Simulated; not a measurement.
Reaction (formal exchange of groups at the Si–O bond): `F[SiH](F)O[SiH2]S` + `[CH3][GaH2]` → `[CH3][GaH][SiH2]S` + `O[SiH](F)F`

Computed with an electronic-structure code on PBE0-D4/def2-TZVP structures; ΔE is electronic, products minus reactants. CCSD(T)/CBS is the MP2 limit (def2-TZVPP, def2-QZVPP) plus CCSD(T) − MP2 in def2-TZVPP, frozen cores. DFT in def2-TZVPP. For Ga outer-core shells are correlated without core-valence functions, which leaves a few kJ/mol of doubt a bond. Scalar relativity is left out up to krypton. Each species was taken in one conformer, which may not be the lowest. Close contacts that the SMILES don't draw, and that count in the energies: S···Ga 2.84 Å in `[CH3][GaH][SiH2]S`.

CCSD(T)/CBS gives +0.99 eV.

(1) Another level gave +1.06 eV. Which?
A. ωB97X-V/def2-TZVPP
B. CCSD(T)/def2-TZVPP
C. PBE-D4/def2-TZVPP
D. HF/def2-TZVPP

Largest T1 diagnostic among the species: 0.013.

## Answers

(1) A. ωB97X-V 1.06, PBE-D4 0.69, HF/def2-TZVPP 1.49, CCSD(T)/def2-TZVPP 0.99 eV.

In def2-TZVPP, CCSD(T) changes the Hartree–Fock value by −0.50 eV (the triples alone add −0.08 eV) and MP2 changes it by −0.48 eV. The D4 term adds −0.04 eV with B3LYP and −0.02 eV with PBE0; it sums over pairs of atoms, weighted by their polarisabilities, and B3LYP, whose exchange is more repulsive, gets the larger term. From PBE to PBE0 (25 % exact exchange), in def2-TZVPP and without D4, ΔE moves by +0.13 eV.

B3LYP here is the variant with VWN-RPA as its local correlation; programs differ in this.

CCSD(T)/CBS has its own doubt, a few kJ/mol and more with outer-core shells, so smaller differences from it don't rank the levels.

Wall-clock times of runs on species here (6 to 11 atoms): PBE-D4/def2-TZVPP single point (4 runs), 1.6 to 3.5 s each; wB97X-V/def2-TZVPP single point (4 runs), 4.4 to 12 s each; PBE0-D4/def2-TZVP relaxation (4 runs), 9.5 to 65 s each; CCSD(T)/def2-TZVPP single point (4 runs), 17 s to 6.5 min each. They ran on 2 to 4 threads of Arm Neoverse V1 or Arm Neoverse V2 (where recorded). Some hosts were shared, so the times are rough. The program was a development build.
